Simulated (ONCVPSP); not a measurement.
**Building the ONCV potential for neptunium (Np) (PBEsol, scalar-relativistic).**

* Element: Np (Z = 93)
* Generator: ONCVPSP 4.0.1
* Type: optimised norm-conserving Vanderbilt (ONCV)
* Functional: PBEsol
* Relativity: scalar-relativistic
* Frozen core: [Xe] 4f14 5d10
* Valence charge: 15
* Reference configuration: 5f4 6s2 6p6 6d1 (charge +2)
* Partial waves: 6s: rc 1.85 bohr, ncon 3, nbas 7, qcut 5.7 1/bohr, 3 projectors, debl 3.7 Ha; 6p: rc 3.00 bohr, ncon 4, nbas 9, qcut 4 1/bohr, 2 projectors, debl 3.1 Ha; 6d: rc 3.60 bohr, ncon 4, nbas 9, qcut 3.9 1/bohr, 2 projectors, debl 1.9 Ha; 5f: rc 1.85 bohr, ncon 4, nbas 8, qcut 10.3 1/bohr, local
* Local potential: the f channel
* Core correction: Teter function, fcfact 3.5, rcfact 1.4

In the p channel the program set the typed energies aside and used -1.370, 0.050 Ha.

What the tests gave:

```
Cutoffs needed             : 38 Ha and 43 Ha (the cutoffs (Ha) at which the residual kinetic energy of the hardest occupied pseudo-wave falls to 1 and 0.1 mHa per electron)
Ghost test                 : ghosts flagged at negative energy: s at -95.8 eV, p at -13.1 eV; GHOST(+) flagged for d at 82.8 eV; a true bound ghost makes a file unfit for plane-wave use
Configuration tests        : 1 of 4 tests not solved or not reliable
rms error of d²Exc/dni dnj : 6.41 mHa without and 2.09 mHa with the model core
```

Generation and tests took about 4.8 s on one core of a shared server CPU.
